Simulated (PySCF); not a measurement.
`Cc1cccc(=O)cc1`, C₈H₈O

Molfile (atoms numbered from 1):
```
C8H8O
     RDKit          3D

 17 17  0  0  0  0  0  0  0  0999 V2000
    2.6120    0.4578   -0.1845 C   0  0  0  0  0  0  0  0  0  0  0  0
    1.1362    0.1815   -0.1424 C   0  0  0  0  0  0  0  0  0  0  0  0
    0.6869   -1.1040   -0.2679 C   0  0  0  0  0  0  0  0  0  0  0  0
   -0.6553   -1.5992   -0.2591 C   0  0  0  0  0  0  0  0  0  0  0  0
   -1.8438   -0.9529   -0.1267 C   0  0  0  0  0  0  0  0  0  0  0  0
   -2.1383    0.4718    0.0511 C   0  0  0  0  0  0  0  0  0  0  0  0
   -3.2992    0.8466    0.1504 O   0  0  0  0  0  0  0  0  0  0  0  0
   -1.0547    1.4644    0.1126 C   0  0  0  0  0  0  0  0  0  0  0  0
    0.2942    1.3390    0.0320 C   0  0  0  0  0  0  0  0  0  0  0  0
    2.9440    0.9559    0.7410 H   0  0  0  0  0  0  0  0  0  0  0  0
    3.1981   -0.4624   -0.3085 H   0  0  0  0  0  0  0  0  0  0  0  0
    2.8591    1.1379   -1.0163 H   0  0  0  0  0  0  0  0  0  0  0  0
    1.4561   -1.8722   -0.3937 H   0  0  0  0  0  0  0  0  0  0  0  0
   -0.7279   -2.6853   -0.3802 H   0  0  0  0  0  0  0  0  0  0  0  0
   -2.7570   -1.5554   -0.1513 H   0  0  0  0  0  0  0  0  0  0  0  0
   -1.4556    2.4740    0.2485 H   0  0  0  0  0  0  0  0  0  0  0  0
    0.8481    2.2814    0.1133 H   0  0  0  0  0  0  0  0  0  0  0  0
  1  2  1  0
  2  3  2  0
  3  4  1  0
  4  5  2  0
  5  6  1  0
  6  7  2  0
  6  8  1  0
  8  9  2  0
  9  2  1  0
  1 10  1  0
  1 11  1  0
  1 12  1  0
  3 13  1  0
  4 14  1  0
  5 15  1  0
  8 16  1  0
  9 17  1  0
M  END
```

Computed, not measured: quadratic response CAM-B3LYP/aug-cc-pVDZ first hyperpolarisability, Taylor convention, gas phase (PySCF). Geometry: PBE0-D3(BJ)/def2-SVP.

Task: Give the tensor of the second harmonic β(−2ω;ω,ω) at 1064 nm in the axes of these coordinates.

Result: In au, Taylor convention; rows are the first index (the induced dipole):
|  | xx | yy | zz | xy | xz | yz |
| --- | --- | --- | --- | --- | --- | --- |
| x | +138.7 | +62.5 | -33.3 | +47.3 | -4.6 | +9.3 |
| y | +45.0 | -25.8 | +10.2 | +27.7 | +5.2 | -6.7 |
| z | -4.7 | -8.0 | +7.8 | +4.9 | -30.8 | +6.0 |

Norm of βᵢ = ⅓ Σⱼ (βᵢⱼⱼ + βⱼᵢⱼ + βⱼⱼᵢ): 149.1 au, hyper-Rayleigh value 72.7 au.

Cost: the PySCF run behind this (17 atoms in its input) needed 51 s on one thread of Intel Xeon 6975P-C, with a peak memory of 1.1 GiB. The host was shared with other jobs, which can slow a run.
